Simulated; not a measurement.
Question: The mean radii <r> (bohr) of the occupied orbitals of an atom or ion are listed with their occupations. All-electron calculation, Dirac Kohn-Sham, BLYP, spin-unpolarised, spherical densities, finite nucleus; Fermi nuclear charge, rms radius of each element as measured or else 0.836 A^(1/3) + 0.57 fm. Program: a radial shooting solver on a logarithmic mesh with Libxc functionals.

orbital  occ.      <r>
1s1/2       2  0.01162
2s1/2       2  0.04785
2p1/2       2  0.03804
2p3/2       4  0.04974
3s1/2       2   0.1253
3p1/2       2   0.1168
3p3/2       4   0.1377
3d3/2       4   0.1180
3d5/2       6   0.1239
4s1/2       2   0.2695
4p1/2       2   0.2660
4p3/2       4   0.3052
4d3/2       4   0.2980
4d5/2       6   0.3090
4f5/2       6   0.2899
4f7/2       8   0.2950
5s1/2       2   0.5361
5p1/2       2   0.5478
5p3/2       4   0.6184
5d3/2       4   0.6528
5d5/2       6   0.6725
6s1/2       2   0.9803
5f5/2       1   0.7444

Name the element and its charge. Open shells, if any, fill j = l - 1/2 first.

Answer: Z = 102, nobelium, charge +21: No21+ in [Hg] 5f1. The 1s radius gives Z: for a bare nucleus <r> = (2 gamma + 1)/(2Z) with gamma = sqrt(1 - (Z/c)^2), 0.01145 bohr for Z = 102, and screening makes it slightly larger (0.01162 here). The occupations add up to 81, and the charge is Z minus that.

The run behind this took 0.19 s (wall time) on one thread (processor not recorded).
